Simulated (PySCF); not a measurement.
PySCF input (M06-2X/def2-TZVPD):

```python
from pyscf import gto, scf, dft

mol = gto.M(
    atom='''
    Be   -0.16099011   -0.75330412   -0.36115324
    Cl    1.23338061    0.37934056   -1.10525381
    Cl   -1.19550058   -0.20209253    1.19023104
    ''',
    basis='def2-tzvpd',
    charge=-1,
    spin=1,
    verbose=4,
)

mf = dft.UKS(mol, xc='m062x').density_fit(auxbasis='def2-universal-jkfit')
mf.grids.level = 4
mf.conv_tol = 1e-9
mf.max_cycle = 100
mf.max_memory = 1500
mf.kernel()
if not mf.converged:
    mf = mf.newton()
    mf.kernel(mf.make_rdm1())
for _ in range(2):
    mo, _, stable, _ = mf.stability(return_status=True)
    if stable:
        break
    mf.kernel(mf.make_rdm1(mo, mf.mo_occ))
mf.analyze()
```

Output:

```
PySCF version 2.14.0

[INPUT] verbose = 4
[INPUT] num. atoms = 3
[INPUT] num. electrons = 39
[INPUT] charge = -1
[INPUT] spin (= nelec alpha-beta = 2S) = 1
[INPUT] symmetry False subgroup None
[INPUT] Mole.unit = angstrom
[INPUT] Symbol           X                Y                Z      unit          X                Y                Z       unit  Magmom
[INPUT]  1 Be    -0.160990110000  -0.753304120000  -0.361153240000 AA   -0.304227216664  -1.423538475306  -0.682480712599 Bohr   0.0
[INPUT]  2 Cl     1.233380610000   0.379340560000  -1.105253810000 AA    2.330751560249   0.716849766339  -2.088626999032 Bohr   0.0
[INPUT]  3 Cl    -1.195500580000  -0.202092530000   1.190231040000 AA   -2.259168677959  -0.381899533520   2.249210690556 Bohr   0.0

nuclear repulsion = 82.0962513931712
number of shells = 42
number of NR pGTOs = 175
number of NR cGTOs = 114
basis = def2-tzvpd
ecp = {}

******** <class 'pyscf.df.df_jk.DFUKS'> ********
method = DFUKS
initial guess = minao
damping factor = 0
level_shift factor = 0
DIIS = <class 'pyscf.scf.diis.CDIIS'>
diis_start_cycle = 1
diis_space = 8
diis_damp = 0
SCF conv_tol = 1e-09
SCF conv_tol_grad = None
SCF max_cycles = 100
direct_scf = False
number electrons alpha = 20  beta = 19
XC library pyscf.dft.libxc version 7.1.2
    S. Lehtola, C. Steigemann, M. J. T. Oliveira, and M. A. L. Marques,  SoftwareX 7, 1–5 (2018)
XC functionals = m062x
    Y. Zhao and D. G. Truhlar,  Theor. Chem. Acc. 120, 215 (2008)
    Y. Zhao and D. G. Truhlar,  Theor. Chem. Acc. 120, 215 (2008)
radial grids:
    Treutler-Ahlrichs [JCP 102, 346 (1995); DOI:10.1063/1.469408] (M4) radial grids

becke partition: Becke, JCP 88, 2547 (1988); DOI:10.1063/1.454033
pruning grids: <function nwchem_prune>
grids dens level: 4
symmetrized grids: False
atomic radii adjust function: <function treutler_atomic_radii_adjust>
small_rho_cutoff = 0
Set gradient conv threshold to 3.16228e-05
tot grids = 85256
******** <class 'pyscf.df.df.DF'> ********
auxbasis = def2-universal-jkfit
init E= -935.312863127613
  alpha nocc = 20  HOMO = -0.112393720804299  LUMO = -0.0071216418416121
  beta  nocc = 19  HOMO = -0.402948366762223  LUMO = -0.112393720804288

WARN: HOMO -0.112393720804299 >= LUMO -0.112393720804288

cycle= 1 E= -935.254352685764  delta_E= 0.0585  |g|= 0.23  |ddm|= 1.11
[...]
  beta  nocc = 19  HOMO = -0.185233470427214  LUMO = 0.0317920252500095
  HOMO = -0.00382347898966  LUMO = 0.03179202525  gap/eV = 0.96915
Extra cycle  E= -935.301541166244  delta_E= -5.68e-13  |g|= 4.79e-06  |ddm|= 2.56e-05
converged SCF energy = -935.301541166244  <S^2> = 0.75240672  2S+1 = 2.0024053
uhf_internal: lowest eigs of H = [0.14522262 0.17181579 0.18874895]
<class 'pyscf.df.df_jk.DFUKS'> wavefunction is stable in the internal stability analysis
**** SCF Summaries ****
Total Energy =                        -935.301541166243965
Nuclear Repulsion Energy =              82.096251393171215
One-electron Energy =                -1462.349480878161557
Two-electron Energy =                  444.951688318746392
Two-electron Coulomb Energy =          504.557376783847133
DFT Exchange-Correlation Energy =      -59.605688465100712
HOMO-LUMO gap [eV] =                     0.969147234162570
**** MO energy ****
                             alpha | beta                alpha | beta
MO #1   energy= -102.434000013309  | -102.433409576661  occ= 1 | 1
MO #2   energy= -102.433997311185  | -102.43340685918   occ= 1 | 1
MO #3   energy= -9.59806411132955  | -9.59770398058979  occ= 1 | 1
MO #4   energy= -9.5980634566015   | -9.59770313341639  occ= 1 | 1
MO #5   energy= -7.3177959139796   | -7.31696279934841  occ= 1 | 1
MO #6   energy= -7.31779140903859  | -7.31695927588912  occ= 1 | 1
MO #7   energy= -7.31637445501033  | -7.31627617317384  occ= 1 | 1
MO #8   energy= -7.31637228379763  | -7.31627416682036  occ= 1 | 1
MO #9   energy= -7.31621875639943  | -7.31548225745822  occ= 1 | 1
MO #10  energy= -7.31621726548317  | -7.31547882563298  occ= 1 | 1
MO #11  energy= -4.11307287955486  | -4.10896184645351  occ= 1 | 1
MO #12  energy= -0.713680891398323 | -0.710514558298842 occ= 1 | 1
MO #13  energy= -0.703916247851631 | -0.701070987482906 occ= 1 | 1
MO #14  energy= -0.281849184019439 | -0.275402041823099 occ= 1 | 1
MO #15  energy= -0.245056433066235 | -0.239601936479755 occ= 1 | 1
MO #16  energy= -0.217171310801249 | -0.213399279474957 occ= 1 | 1
MO #17  energy= -0.215678748577158 | -0.210063967613961 occ= 1 | 1
MO #18  energy= -0.195074117927916 | -0.195133397277311 occ= 1 | 1
MO #19  energy= -0.187389155609233 | -0.185233470427214 occ= 1 | 1
MO #20  energy= -0.00382347898965918 | 0.0317920252500095 occ= 1 | 0
MO #21  energy= 0.140487556706743  | 0.116128440813978  occ= 0 | 0
MO #22  energy= 0.14484525049146   | 0.133668682742598  occ= 0 | 0
MO #23  energy= 0.157211691532514  | 0.14152790367121   occ= 0 | 0
MO #24  energy= 0.17395634089825   | 0.173416172029132  occ= 0 | 0
MO #25  energy= 0.189786328886079  | 0.176880097656374  occ= 0 | 0
MO #26  energy= 0.194547716869602  | 0.178662238462161  occ= 0 | 0
MO #27  energy= 0.211546060517329  | 0.186960943513257  occ= 0 | 0
MO #28  energy= 0.212832755856101  | 0.194832728412422  occ= 0 | 0
MO #29  energy= 0.219483793604993  | 0.209174724169319  occ= 0 | 0
MO #30  energy= 0.224956059590214  | 0.212224989280929  occ= 0 | 0
MO #31  energy= 0.231453583869197  | 0.246371644187739  occ= 0 | 0
MO #32  energy= 0.315847429947587  | 0.298674126133974  occ= 0 | 0
MO #33  energy= 0.322613009934696  | 0.314232508117041  occ= 0 | 0
MO #34  energy= 0.330139925573601  | 0.317754620042392  occ= 0 | 0
MO #35  energy= 0.344175019658026  | 0.321749310904293  occ= 0 | 0
MO #36  energy= 0.361491054920198  | 0.332162449146293  occ= 0 | 0
MO #37  energy= 0.381260489854862  | 0.351847773180778  occ= 0 | 0
MO #38  energy= 0.383682692692126  | 0.362572316643435  occ= 0 | 0
MO #39  energy= 0.386833831135649  | 0.370922009189853  occ= 0 | 0
MO #40  energy= 0.398398318420397  | 0.380171035714475  occ= 0 | 0
MO #41  energy= 0.40348797533314   | 0.387674453692783  occ= 0 | 0
MO #42  energy= 0.419354023379264  | 0.396790689772195  occ= 0 | 0
MO #43  energy= 0.425184451391587  | 0.414853674740945  occ= 0 | 0
MO #44  energy= 0.449646264995756  | 0.444669086816775  occ= 0 | 0
MO #45  energy= 0.470819875636308  | 0.463529081537072  occ= 0 | 0
MO #46  energy= 0.516380638422357  | 0.494445966362732  occ= 0 | 0
MO #47  energy= 0.526707798062262  | 0.514607464764448  occ= 0 | 0
MO #48  energy= 0.573779134553011  | 0.565443807392643  occ= 0 | 0
MO #49  energy= 0.604180715070306  | 0.585970986006222  occ= 0 | 0
MO #50  energy= 0.650687955488529  | 0.603584956763702  occ= 0 | 0
MO #51  energy= 0.653930424824839  | 0.608419558289125  occ= 0 | 0
MO #52  energy= 0.670702263744328  | 0.670472885725061  occ= 0 | 0
MO #53  energy= 0.718973284014765  | 0.686210617694237  occ= 0 | 0
MO #54  energy= 0.724403488286126  | 0.711260914467466  occ= 0 | 0
MO #55  energy= 0.754593703649105  | 0.73657779829631   occ= 0 | 0
MO #56  energy= 0.76180063984224   | 0.737530178070446  occ= 0 | 0
MO #57  energy= 0.765596050706267  | 0.749946271292904  occ= 0 | 0
MO #58  energy= 0.801605679850951  | 0.783797824836203  occ= 0 | 0
MO #59  energy= 0.844959270689227  | 0.832726444204468  occ= 0 | 0
MO #60  energy= 0.848448858919986  | 0.840487194708806  occ= 0 | 0
MO #61  energy= 0.850415197401834  | 0.840890348800387  occ= 0 | 0
MO #62  energy= 0.854845498188854  | 0.845196277515944  occ= 0 | 0
MO #63  energy= 0.867849856766415  | 0.858538158873194  occ= 0 | 0
MO #64  energy= 0.884447296609816  | 0.875824549330557  occ= 0 | 0
MO #65  energy= 0.892869121392679  | 0.886965173279393  occ= 0 | 0
MO #66  energy= 0.946875117105268  | 0.943833229189423  occ= 0 | 0
MO #67  energy= 0.987785296147686  | 0.969525246643148  occ= 0 | 0
MO #68  energy= 0.998129968116848  | 0.99029612686331   occ= 0 | 0
MO #69  energy= 1.05261630898164   | 1.04404313241327   occ= 0 | 0
MO #70  energy= 1.09508778010148   | 1.05299610112782   occ= 0 | 0
MO #71  energy= 1.28619396662633   | 1.28569853639197   occ= 0 | 0
MO #72  energy= 1.36923658027964   | 1.36420151971054   occ= 0 | 0
MO #73  energy= 2.14753743364106   | 2.1460729436989    occ= 0 | 0
MO #74  energy= 2.15067108881177   | 2.14951013369405   occ= 0 | 0
MO #75  energy= 2.15086047487648   | 2.14959736386132   occ= 0 | 0
MO #76  energy= 2.15480780651004   | 2.15299852404651   occ= 0 | 0
MO #77  energy= 2.16733583997979   | 2.16543857022473   occ= 0 | 0
MO #78  energy= 2.1866934849482    | 2.18610582073154   occ= 0 | 0
MO #79  energy= 2.19190117054203   | 2.19148976780817   occ= 0 | 0
MO #80  energy= 2.21743528611172   | 2.2154066740198    occ= 0 | 0
MO #81  energy= 2.21844860171095   | 2.21799848531047   occ= 0 | 0
MO #82  energy= 2.22636160490879   | 2.22544069237041   occ= 0 | 0
MO #83  energy= 2.30688265672876   | 2.30735083603304   occ= 0 | 0
MO #84  energy= 2.30877264066512   | 2.30897533471857   occ= 0 | 0
MO #85  energy= 2.31616025057076   | 2.31635300489168   occ= 0 | 0
MO #86  energy= 2.31617508857216   | 2.31637974889268   occ= 0 | 0
MO #87  energy= 2.3177900527823    | 2.31790822945832   occ= 0 | 0
MO #88  energy= 2.31796271383251   | 2.31804132391294   occ= 0 | 0
MO #89  energy= 2.31965911186203   | 2.31944219080029   occ= 0 | 0
MO #90  energy= 2.3381253810499    | 2.33761314035957   occ= 0 | 0
MO #91  energy= 2.35708922158389   | 2.35571331872332   occ= 0 | 0
MO #92  energy= 2.40911464279274   | 2.40823231581029   occ= 0 | 0
MO #93  energy= 2.4333602526914    | 2.43276652096068   occ= 0 | 0
MO #94  energy= 2.49314806239558   | 2.49201301638774   occ= 0 | 0
MO #95  energy= 2.4943077731269    | 2.4944234985972    occ= 0 | 0
MO #96  energy= 2.52928231483153   | 2.52706882461763   occ= 0 | 0
MO #97  energy= 2.55805675370457   | 2.55301720553107   occ= 0 | 0
MO #98  energy= 2.56379345641968   | 2.56271033003443   occ= 0 | 0
MO #99  energy= 2.59230229126758   | 2.58797001740121   occ= 0 | 0
MO #100 energy= 2.59628218390683   | 2.59425822497968   occ= 0 | 0
MO #101 energy= 2.77100776502574   | 2.77192500517598   occ= 0 | 0
MO #102 energy= 2.77630147932557   | 2.77693047477697   occ= 0 | 0
MO #103 energy= 5.61264675705686   | 5.61275254225133   occ= 0 | 0
MO #104 energy= 5.92277343426405   | 5.91651242460727   occ= 0 | 0
[...]
```
